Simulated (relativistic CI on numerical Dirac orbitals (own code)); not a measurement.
# Inner-shell lines of Fl XCVIII

Method of calculation: Dirac-Coulomb-Breit CI, separate exchange-only KLI orbitals for each configuration, model QED (radiative potential, 1s self-energy scaled to tabulated hydrogen-like ionisation energies up to Z = 110 and extrapolated), valence Slater integrals scaled by 0.9 (own radial code, finite nucleus).

Configuration list (outside the closed core 1s2 2s2): 2p6 3s2 3p5, 2p5 3s2 3p5 3d, 2p5 3s2 3p5 4s, 2p5 3s2 3p5 4d, 2p5 3s 3p6 4d, 2p5 3s 3p6 4s, 2p6 3s 3p6. Levels of other configurations are missing.

The table holds the strongest lines. The upper levels have an inner-shell vacancy. Auger decay, open to those above the ionisation limit, is not computed, and radiative decays to configurations outside the model are missing too. Absolute energies can be off by a few tenths of a per cent, and at this charge the scaling can make term splittings too narrow, so close lines can change order. LS names give the leading component, which can be well under half, for lower levels too. Brackets number the levels in order of energy.

| E (eV) | Upper | Lower | A (s⁻¹) | gA (s⁻¹) |
| --- | --- | --- | --- | --- |
| 22240.2 | 2p5 3s2 3p5 3d 2F_5/2 [6] | 2p6 3s2 3p5 2P°_3/2 [1] | 5.61e+14 | 3.36e+15 |
| 22288.7 | 2p5 3s2 3p5 3d 4D_3/2 [33] | 2p6 3s2 3p5 2P°_1/2 [2] | 1.10e+15 | 4.39e+15 |
| 22888.1 | 2p5 3s2 3p5 3d 2D_5/2 [24] | 2p6 3s2 3p5 2P°_3/2 [1] | 9.34e+15 | 5.61e+16 |
| 22896.4 | 2p5 3s2 3p5 3d 2P_1/2 [25] | 2p6 3s2 3p5 2P°_3/2 [1] | 3.48e+15 | 6.96e+15 |
| 22913.2 | 2p5 3s2 3p5 3d 2P_3/2 [26] | 2p6 3s2 3p5 2P°_3/2 [1] | 1.31e+16 | 5.25e+16 |
| 22929.8 | 2p5 3s2 3p5 3d 2S_1/2 [27] | 2p6 3s2 3p5 2P°_3/2 [1] | 1.19e+16 | 2.38e+16 |
| 22929.9 | 2p5 3s2 3p5 3d 2P_1/2 [44] | 2p6 3s2 3p5 2P°_1/2 [2] | 1.56e+16 | 3.12e+16 |
| 22930.9 | 2p5 3s2 3p5 3d 2D_5/2 [28] | 2p6 3s2 3p5 2P°_3/2 [1] | 1.56e+15 | 9.33e+15 |
| 22935.2 | 2p5 3s2 3p5 3d 2P_3/2 [29] | 2p6 3s2 3p5 2P°_3/2 [1] | 2.14e+15 | 8.56e+15 |
| 22938.2 | 2p5 3s2 3p5 3d 2D_3/2 [45] | 2p6 3s2 3p5 2P°_1/2 [2] | 1.54e+16 | 6.18e+16 |
| 22945.8 | 2p5 3s2 3p5 3d 2D_5/2 [30] | 2p6 3s2 3p5 2P°_3/2 [1] | 4.44e+15 | 2.66e+16 |
| 29706.4 | 2p5 3s2 3p5 4d 2D_5/2 [70] | 2p6 3s2 3p5 2P°_3/2 [1] | 1.78e+15 | 1.07e+16 |
| 29713.2 | 2p5 3s2 3p5 4d 2S_1/2 [72] | 2p6 3s2 3p5 2P°_3/2 [1] | 3.93e+15 | 7.87e+15 |
| 29713.5 | 2p5 3s2 3p5 4d 2P_3/2 [73] | 2p6 3s2 3p5 2P°_3/2 [1] | 2.00e+15 | 7.99e+15 |
| 29758.2 | 2p5 3s 3p6 4d 2P°_1/2 [115] | 2p6 3s 3p6 2S_1/2 [3] | 5.09e+15 | 1.02e+16 |
| 29760.4 | 2p5 3s2 3p5 4d 2D_5/2 [77] | 2p6 3s2 3p5 2P°_3/2 [1] | 2.62e+15 | 1.57e+16 |
| 29761.3 | 2p5 3s2 3p5 4d 2P_3/2 [78] | 2p6 3s2 3p5 2P°_3/2 [1] | 2.78e+15 | 1.11e+16 |
| 29767.1 | 2p5 3s 3p6 4d 2P°_3/2 [117] | 2p6 3s 3p6 2S_1/2 [3] | 4.56e+15 | 1.82e+16 |
| 29782.6 | 2p5 3s2 3p5 4d 2P_1/2 [101] | 2p6 3s2 3p5 2P°_1/2 [2] | 5.24e+15 | 1.05e+16 |
| 29785.1 | 2p5 3s2 3p5 4d 2D_3/2 [102] | 2p6 3s2 3p5 2P°_1/2 [2] | 5.13e+15 | 2.05e+16 |
| 29797.6 | 2p5 3s2 3p5 4d 2D_5/2 [79] | 2p6 3s2 3p5 2P°_3/2 [1] | 6.45e+14 | 3.87e+15 |
| 34321.0 | 2p5 3s2 3p5 3d 4P_1/2 [122] | 2p6 3s2 3p5 2P°_3/2 [1] | 9.68e+15 | 1.94e+16 |
| 34327.1 | 2p5 3s2 3p5 3d 2D_5/2 [123] | 2p6 3s2 3p5 2P°_3/2 [1] | 1.10e+16 | 6.61e+16 |
| 34332.5 | 2p5 3s2 3p5 3d 2P_3/2 [124] | 2p6 3s2 3p5 2P°_3/2 [1] | 1.06e+16 | 4.24e+16 |
| 34334.3 | 2p5 3s2 3p5 3d 2D_3/2 [134] | 2p6 3s2 3p5 2P°_1/2 [2] | 8.93e+15 | 3.57e+16 |
| 34370.3 | 2p5 3s2 3p5 3d 2P_1/2 [135] | 2p6 3s2 3p5 2P°_1/2 [2] | 1.12e+16 | 2.23e+16 |
| 34441.6 | 2p5 3s2 3p5 3d 2D_3/2 [136] | 2p6 3s2 3p5 2P°_1/2 [2] | 2.19e+15 | 8.77e+15 |
| 41533.5 | 2p5 3s2 3p5 4d 4P_1/2 [149] | 2p6 3s2 3p5 2P°_3/2 [1] | 3.61e+15 | 7.22e+15 |
| 41536.6 | 2p5 3s2 3p5 4d 2D_5/2 [150] | 2p6 3s2 3p5 2P°_3/2 [1] | 4.26e+15 | 2.56e+16 |
| 41541.4 | 2p5 3s2 3p5 4d 2P_3/2 [151] | 2p6 3s2 3p5 2P°_3/2 [1] | 3.86e+15 | 1.54e+16 |
| 41542.5 | 2p5 3s2 3p5 4d 2D_3/2 [167] | 2p6 3s2 3p5 2P°_1/2 [2] | 2.67e+15 | 1.07e+16 |
| 41547.8 | 2p5 3s2 3p5 4d 2P_1/2 [168] | 2p6 3s2 3p5 2P°_1/2 [2] | 4.41e+15 | 8.81e+15 |
| 41562.5 | 2p5 3s 3p6 4d 4D°_1/2 [176] | 2p6 3s 3p6 2S_1/2 [3] | 4.31e+15 | 8.63e+15 |
| 41563.7 | 2p5 3s 3p6 4d 2P°_3/2 [177] | 2p6 3s 3p6 2S_1/2 [3] | 4.27e+15 | 1.71e+16 |
| 41659.4 | 2p5 3s2 3p5 4d 2D_3/2 [169] | 2p6 3s2 3p5 2P°_1/2 [2] | 1.69e+15 | 6.75e+15 |

Time and hardware: the calculation behind this needed 1.2 s of wall time on one thread (processor not recorded).
